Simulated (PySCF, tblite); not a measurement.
Isomers of C3H11PSSi2, one GFN2-xTB conformer each. Single-point energies are computed at PBE0/pcSseg-1 (PySCF, gas phase, no added dispersion term), electronic only.

```json
{"SMILES": "C=CSC[SiH2]P[SiH3]", "GFN2-xTB relative energy (kcal/mol)": "54.0"}
{"SMILES": "P[SiH2][SiH2][C@@H]1CCS1", "GFN2-xTB relative energy (kcal/mol)": "53.3"}
{"SMILES": "P[SiH2][C@H]1CSC[SiH2]1", "GFN2-xTB relative energy (kcal/mol)": "42.3"}
{"SMILES": "CS/C([SiH3])=C\\[SiH2]P", "GFN2-xTB relative energy (kcal/mol)": "59.9"}
{"SMILES": "P[Si@H]1CCC[SiH2]S1", "GFN2-xTB relative energy (kcal/mol)": "0.0"}
{"SMILES": "C=C([SiH2][SiH2]P)SC", "GFN2-xTB relative energy (kcal/mol)": "67.6"}
{"SMILES": "P[SiH2]S[SiH2]C1CC1", "GFN2-xTB relative energy (kcal/mol)": "17.5"}
{"SMILES": "[SiH3][Si@@H](P)C1CSC1", "GFN2-xTB relative energy (kcal/mol)": "53.1"}
```

Conformers: `[CH2:1]=[CH:2][S:3][CH2:4][SiH2:5][PH:6][SiH3:7]` with C1–C2–S3–C4 0°, C2–S3–C4–Si5 73°, S3–C4–Si5–P6 -140°, C4–Si5–P6–Si7 -162°; `[PH2:1][SiH2:2][SiH2:3][C@@H:4]1[CH2:5][CH2:6][S:7]1` with H–P1–Si2–Si3 -161° and -68°, P1–Si2–Si3–C4 27°, Si2–Si3–C4–C5 166°, Si3–C4–C5–C6 -96°, C4–C5–C6–S7 -16°, C5–C6–S7–C4 13°, Si3–C4–S7–C6 105°; `[PH2:1][SiH2:2][C@H:3]1[CH2:4][S:5][CH2:6][SiH2:7]1` with H–P1–Si2–C3 173° and 80°, P1–Si2–C3–C4 175°, Si2–C3–C4–S5 172°, C3–C4–S5–C6 -50°, C4–S5–C6–Si7 34°, S5–C6–Si7–C3 -14°; `[CH3:1][S:2]/[C:3]([SiH3:4])=[CH:5]\[SiH2:6][PH2:7]` with C1–S2–C3–Si4 -29°, C3–C5–Si6–P7 179°, C5–Si6–P7–H 77° and 170°; `[PH2:1][Si@H:2]1[CH2:3][CH2:4][CH2:5][SiH2:6][S:7]1` with H–P1–Si2–C3 174° and 81°, P1–Si2–C3–C4 57°, Si2–C3–C4–C5 72°, C3–C4–C5–Si6 -71°, C4–C5–Si6–S7 58°; `[CH2:1]=[C:2]([SiH2:3][SiH2:4][PH2:5])[S:6][CH3:7]` with C1–C2–Si3–Si4 -110°, C2–Si3–Si4–P5 159°, Si3–Si4–P5–H 160° and 67°, C1–C2–S6–C7 5°; `[PH2:1][SiH2:2][S:3][SiH2:4][CH:5]1[CH2:6][CH2:7]1` with H–P1–Si2–S3 41° and -52°, P1–Si2–S3–Si4 167°, Si2–S3–Si4–C5 -177°, S3–Si4–C5–C6 119°; `[SiH3:1][Si@@H:2]([PH2:3])[CH:4]1[CH2:5][S:6][CH2:7]1` with Si1–Si2–P3–H -61° and 32°, Si1–Si2–C4–C5 53°, Si2–C4–C5–S6 -96°, C4–C5–S6–C7 -17°, C5–S6–C7–C4 17°, Si2–C4–C7–S6 95°.

**Question.** What does PBE0/pcSseg-1 give for the same structures?

**Answer.** 
```tsv
SMILES	PBE0/pcSseg-1 E (Eh)	PBE0/pcSseg-1 (kcal/mol)	GFN2-xTB (kcal/mol)	point group
P[Si@H]1CCC[SiH2]S1	-1438.81578	0.0	0.0	C1
P[SiH2]S[SiH2]C1CC1	-1438.76218	33.6	17.5	C1
P[SiH2][C@H]1CSC[SiH2]1	-1438.74608	43.7	42.3	C1
C=CSC[SiH2]P[SiH3]	-1438.71348	64.2	54.0	C1
[SiH3][Si@@H](P)C1CSC1	-1438.71247	64.8	53.1	C1
P[SiH2][SiH2][C@@H]1CCS1	-1438.71163	65.4	53.3	C1
C=C([SiH2][SiH2]P)SC	-1438.70896	67.0	67.6	C1
CS/C([SiH3])=C\[SiH2]P	-1438.70251	71.1	59.9	C1
```

Both levels put the same isomer lowest; measured from each level's own lowest isomer, the values differ by up to 16.1 kcal/mol (P[SiH2]S[SiH2]C1CC1: 17.5 against 33.6). As drawn, the highest has a C=C bond outside aromatic rings, which the lowest lacks. Neighbours under 2.5 kcal/mol apart (C=CSC[SiH2]P[SiH3] and [SiH3][Si@@H](P)C1CSC1; [SiH3][Si@@H](P)C1CSC1 and P[SiH2][SiH2][C@@H]1CCS1; P[SiH2][SiH2][C@@H]1CCS1 and C=C([SiH2][SiH2]P)SC) can change places with a better method, another conformer or zero-point energy.

**Question.** Which frontier levels, dipoles and rotational constants go with these structures?

**Answer.** 
```
                  SMILES  HOMO (eV, PBE0/pcSseg-1)  LUMO (eV)  dipole (D)       A, B, C (MHz)
     P[Si@H]1CCC[SiH2]S1                     -6.97       0.11        2.29   1500, 1020, 836.7
     P[SiH2]S[SiH2]C1CC1                     -7.20      -0.10        1.95  5058, 394.7, 382.9
 P[SiH2][C@H]1CSC[SiH2]1                     -6.37       0.03        1.65  2640, 617.0, 532.4
      C=CSC[SiH2]P[SiH3]                     -6.27      -0.02        1.09  2808, 500.3, 465.6
  [SiH3][Si@@H](P)C1CSC1                     -6.57      -0.19        0.82  1637, 850.6, 667.9
P[SiH2][SiH2][C@@H]1CCS1                     -6.35      -0.59        1.69  1996, 714.9, 613.3
    C=C([SiH2][SiH2]P)SC                     -6.41      -0.48        1.89  2850, 471.5, 439.9
  CS/C([SiH3])=C\[SiH2]P                     -6.51      -0.99        2.66  2158, 538.6, 442.3
```

**Question.** What happens when harmonic zero-point energies from GFN2-xTB frequencies are added?

**Answer.** 
| SMILES | ZPE (kcal/mol) | electronic (kcal/mol) | with ZPE (kcal/mol) |
| --- | --- | --- | --- |
| P[Si@H]1CCC[SiH2]S1 | 80.6 | 0.0 | 0.0 |
| P[SiH2]S[SiH2]C1CC1 | 77.7 | 33.6 | 30.7 |
| P[SiH2][C@H]1CSC[SiH2]1 | 77.2 | 43.7 | 40.3 |
| C=CSC[SiH2]P[SiH3] | 75.3 | 64.2 | 58.9 |
| [SiH3][Si@@H](P)C1CSC1 | 77.1 | 64.8 | 61.3 |
| P[SiH2][SiH2][C@@H]1CCS1 | 77.3 | 65.4 | 62.1 |
| C=C([SiH2][SiH2]P)SC | 75.0 | 67.0 | 61.4 |
| CS/C([SiH3])=C\[SiH2]P | 73.7 | 71.1 | 64.1 |

The zero-point energies span 6.9 kcal/mol. The lowest isomer stays, but the order above it changes.

Wall time of the runs with 18 atoms in the input: PBE0/pcSseg-1 NMR shielding in PySCF (8 runs), 33 to 67 s each. They ran on one thread of various Arm Neoverse and Intel Xeon processors. The times give a sense of scale. The hosts were shared with other jobs.
